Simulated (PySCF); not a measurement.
Compound: C₆H₁₁PSe.
SMILES with atom numbers: `[CH:1]#[C:2][CH2:3][P@@:4]([CH3:5])(=[Se:6])[CH2:7][CH3:8]` (hydrogens: H9 on C1; H10, H11 on C3; H12, H13, H14 on C5; H15, H16 on C7; H17, H18, H19 on C8)

Level: PBE0/pcSseg-1 in PySCF, non-relativistic, on one gas-phase PBE0-D3(BJ)/def2-SVP geometry that isn't relaxed in the solvent. The solvent is an IEF-PCM continuum (cavity from Bondi-type radii × 1.2). The model holds no explicit solvent molecules, cavitation or dispersion. Spin–orbit coupling is left out although an atom past zinc is present.

Gas phase at PBE0/pcSseg-1: HOMO -6.01 eV, LUMO 0.01 eV, dipole 4.42 D.

What does the continuum do to the energy, the frontier levels and the dipole at PBE0/pcSseg-1 in cyclohexane and chloroform?

```csv
solvent,ε,E(solvent) − E(gas) (kcal/mol),polarisation term (kcal/mol),distortion of the solute (kcal/mol),HOMO (eV),LUMO (eV),dipole (D)
cyclohexane,2.017,-3.78,-4.08,0.30,-6.16,0.05,5.14
chloroform,4.711,-6.86,-7.89,1.03,-6.29,0.07,5.78
```

The first energy column is the sum of the next two and covers electrostatics alone. From cyclohexane to chloroform the lowering changes by a factor 1.81, Onsager's factor (ε − 1)/(2ε + 1) by 1.76 and ε itself by 2.3.

Which radius a makes the point-dipole formula ΔE = −[(ε − 1)/(2ε + 1)]·μ²/a³ give the value in chloroform, with the gas-phase dipole?

μ = 1.740 au and |ΔE| = 0.01093 Eh give a = 2.45 Å; the farthest nucleus lies 4.07 Å from the centroid of the nuclei, so such a sphere wouldn't even hold the nuclei. The formula assumes a rigid point dipole at the centre of a sphere.

Which Hirshfeld charges (PBE0/pcSseg-1) respond most in chloroform (means over atoms taken as equivalent)?

```tsv
atoms	environment	gas (e)	solvent (e)	change
Se6	selenium bonded to P	-0.324	-0.389	-0.065
P4	phosphorus bonded to 3 C and Se	+0.343	+0.354	+0.011
H9	alkyne hydrogen	+0.098	+0.106	+0.008
H16	methylene hydrogen	+0.040	+0.046	+0.006
H11	methylene hydrogen	+0.064	+0.070	+0.006
H10	methylene hydrogen	+0.064	+0.070	+0.006
H12/H13/H14	methyl hydrogen	+0.052	+0.057	+0.005
C5	sp3 carbon bound to phosphorus	-0.156	-0.152	+0.004
```

Shape of the structure used: `[CH:1]#[C:2][CH2:3][P@@:4]([CH3:5])(=[Se:6])[CH2:7][CH3:8]`: C2–C3–P4–C5 55°, C3–P4–C7–C8 178°.

Cost: 3 timed runs behind this (PBE0/pcSseg-1 NMR shielding; inputs of 19 atoms) needed 42 to 45 s of wall time each, on one thread of Arm Neoverse V2. The hosts were shared, so the times are rough.
